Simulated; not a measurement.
The einsteinium ion Es2+, 97 electrons, occupied as [Rn] 5f10 7d1 (not the ground configuration).

Calculated with a radial shooting solver on a logarithmic mesh with Libxc functionals: Dirac Kohn-Sham, PBE, spin-unpolarised, spherical densities, finite nucleus; open shells fill j = l - 1/2 first; Fermi nuclear charge, rms radius 5.85 fm (estimated from 0.836 A^(1/3) + 0.57 fm).

Energy parts (eV):
part                       energy
total                  -924327.08
kinetic                1181294.41
electron-nucleus      -2429589.62
Hartree                 338912.14
exchange-correlation    -14944.01

Orbitals (lengths in bohr, moments of r in powers of bohr; <r^-3> diverges for s and p1/2):
| orbital | occ. | eigenvalue (eV) | <r^-3> | <r> |
|---|---|---|---|---|
| 1s1/2 | 2 | -138611.2 | - | 0.01220 |
| 2s1/2 | 2 | -26656.77 | - | 0.05032 |
| 2p1/2 | 2 | -25809.84 | - | 0.04025 |
| 2p3/2 | 4 | -20260.93 | 46290 | 0.05148 |
| 3s1/2 | 2 | -6900.551 | - | 0.1315 |
| 3p1/2 | 2 | -6504.674 | - | 0.1229 |
| 3p3/2 | 4 | -5201.758 | 11860 | 0.1430 |
| 3d3/2 | 4 | -4576.434 | 2127 | 0.1227 |
| 3d5/2 | 6 | -4324.126 | 1562 | 0.1285 |
| 4s1/2 | 2 | -1847.809 | - | 0.2839 |
| 4p1/2 | 2 | -1663.509 | - | 0.2809 |
| 4p3/2 | 4 | -1311.446 | 3260 | 0.3193 |
| 4d3/2 | 4 | -1019.588 | 557.5 | 0.3132 |
| 4d5/2 | 6 | -956.7237 | 397.4 | 0.3243 |
| 4f5/2 | 6 | -572.1913 | 102.5 | 0.3076 |
| 4f7/2 | 8 | -554.8443 | 94.95 | 0.3129 |
| 5s1/2 | 2 | -440.8059 | - | 0.5787 |
| 5p1/2 | 2 | -365.0134 | - | 0.5963 |
| 5p3/2 | 4 | -274.6745 | 831.7 | 0.6771 |
| 5d3/2 | 4 | -163.4439 | 121.6 | 0.7417 |
| 5d5/2 | 6 | -150.0161 | 85.05 | 0.7693 |
| 6s1/2 | 2 | -80.9481 | - | 1.267 |
| 6p1/2 | 2 | -58.1191 | - | 1.402 |
| 6p3/2 | 4 | -43.4484 | 126.9 | 1.647 |
| 5f5/2 | 6 | -29.1255 | 11.82 | 1.082 |
| 5f7/2 | 4 | -27.2281 | 10.60 | 1.115 |
| 7d3/2 | 1 | -7.7948 | 1.732 | 5.834 |
| 7d5/2 | 0 | -7.6001 | 1.277 | 5.956 |

The highest occupied level is 7d3/2 at -7.795 eV. Summed over all electrons, <r^2> = 86.62 bohr^2, which gives a Langevin (diamagnetic) susceptibility term of -68.6 x 10^-6 cm^3/mol. The electron density at the nucleus is 1.12e+07 e/bohr^3.

Cost: the calculation behind this took 0.18 s (wall time) on one thread (processor not recorded).
